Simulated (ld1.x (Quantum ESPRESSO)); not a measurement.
**What one change does to a pseudopotential (Po, TM semilocal)**

polonium (Po), norm-conserving Troullier–Martins (semilocal form), made with ld1.x (Quantum ESPRESSO) 7.5 (LDA (PZ), scalar-relativistic). Core [Xe] 4f14 5d10, reference 6s2 6p4. Waves: 6s (bound): rc 1.95 bohr; 6d channel at 0.4 Ry: rc 1.70 bohr; 6p (bound): rc 2.20 bohr. Local part: the p channel. Core correction: none.

Change: form changed from semilocal to separable (Kleinman–Bylander), still TM; local potential the s channel.

Cutoffs: the cutoffs (Ry, on a coarse ladder) from which the occupation-weighted sum of valence levels, in a spherical-Bessel basis at the reference potential, stays within 10 and 1 mRy of its value at 400 Ry; they do not see the model core or the augmentation charge, which bear on the density cutoff. Errors are all-electron minus pseudo energies relative to the spin-unpolarised reference configuration.

Task: What does the change do?

Result: The potential gets neither clearly harder nor softer (30 Ry and 50 Ry → 30 Ry and 50 Ry); a bound ghost appears in d, which as a rule spoils a file; the errors of the 9 common tests hardly move. In the semilocal form every listed channel keeps its own potential, so the choice of the local channel does not act on these tests. It acts once the file is put into the separable form. A semilocal file is local in each channel, so a ghost entry of none says nothing of the separable form that plane-wave codes build from it.

```tsv
quantity	base	changed
cutoff, loose	30 Ry	30 Ry
cutoff, tight	50 Ry	50 Ry
bound ghosts	none	d
error for 6s2 6p3, meV [ΔE 9.43 eV]	+0.7	+0.8
error for 6s2 6p2, meV [ΔE 26.72 eV]	+17	+17
error for 6s2 6p1, meV [ΔE 52.59 eV]	+72	+72
error for 6s1 6p4, meV [ΔE 21.68 eV]	+7.4	+7.7
error for 6s0 6p6, meV [ΔE 23.47 eV]	+55	+55
error for 6s2 6p0, meV [ΔE 87.61 eV]	+223	+223
error for 6s2 6p3.5, meV [ΔE 3.79 eV]	-0.6	-0.5
error for 6s2 6p4 (spin-polarised), meV [ΔE -0.44 eV]	+87	+86
error for 6s2 6p3 (spin-polarised), meV [ΔE 8.22 eV]	+280	+280
s: phases at 2.40 bohr within 0.05 rad from the reference energy up to (Ry; the scan ends near 5)	2.8	2.8
p: phases at 2.40 bohr within 0.05 rad from the reference energy up to (Ry; the scan ends near 5)	3.9	3.9
d: phases at 2.40 bohr within 0.05 rad from the reference energy up to (Ry; the scan ends near 5)	0.7	1.7
```

 A true bound ghost makes a file unfit for plane-wave use even where its test errors are small: the radial tests pick states by their node count and pass the ghost by.

The phases are scanned on a grid, which can step over a narrow ghost, so a range of agreement may be shorter than given.

Time and hardware: of two timed runs behind this, the shorter took 1.9 s of wall time and the longer 2 s, on one thread (processor not recorded).
